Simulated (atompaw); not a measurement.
# Building the PAW (atompaw) potential for Tl (Z = 81) (PBE, scalar-relativistic).

atompaw 4.2.0.5 was run on this input:

```
Tl 81
GGA-PBE scalarrelativistic loggrid 2001 logderivrange -3 5 201
6 6 5 4 0 0
6 1 0
0 0 0
c
c
c
c
c
v
c
c
c
c
v
c
c
c
c
1
2.35 1.75 2.25 1.60
y
0.05
n
y
3.65
n
custom rrkj gramschmidtortho besselshape
2 0 troulliermartins
1.95
2.35
2.35
2.35
PWSCFOUT
UPFDX 0.0125d0 UPFXMIN -7.d0 UPFZMESH 81.d0
END
```

Command:

```bash
atompaw < Tl.input > Tl.log
```

The program printed (summary file):

```
[... start of the log left out ...]
   6  1      0.0000000E+00 -6.0194831E-01

 Total energy
   Total                    :   -40491.51261545728630
   Valence                  :     -758.20745558955900

 PAW parameters:
       lmax =            1
         rc =    2.3642920688436675
        irc =         1489
   rc_shape =    1.7589450054096931
    rc_vloc =    2.2531543811121026
    rc_core =    1.6084906674703650
   Vloc: Norm-conserving Troullier-Martins with l= 2;e=   0.0000E+00
   Projector type: RRKJ pseudization + Gram-Schmidt ortho.
   Bessel compensation charge shape zeroed at   1.7589E+00

 Number of basis functions     4
 No.   n  nodes  l      Energy         Cp coeff         Occ
  1    6    5    0   -0.1198703E+01  0.1000000E+01  0.2000000E+01
  2  999    6    0    0.5000000E-01 -0.1237712E+00  0.0000000E+00
  3    6    4    1   -0.6019483E+00  0.1000000E+01  0.0000000E+00
  4  999    5    1    0.3650000E+01  0.7893949E-01  0.0000000E+00

 Eigenvalues of overlap operator (in the basis of projectors):
    1       -1.85576287E+01
    2        3.40619715E-02
    3        3.06373887E+00
    4        4.35769088E+00

The overlap operator has at least one negative eigenvalue!
It might be not positive definite...
Program is stopping.
This probably means that your projectors are too similar
or that your PAW basis is incomplete.
Advice: try to change your input parameters (f.i. : reference energies).
```

The run stopped because the overlap operator built from these waves and projectors is not positive definite.

The run took about 18 s on one core of a shared server CPU.
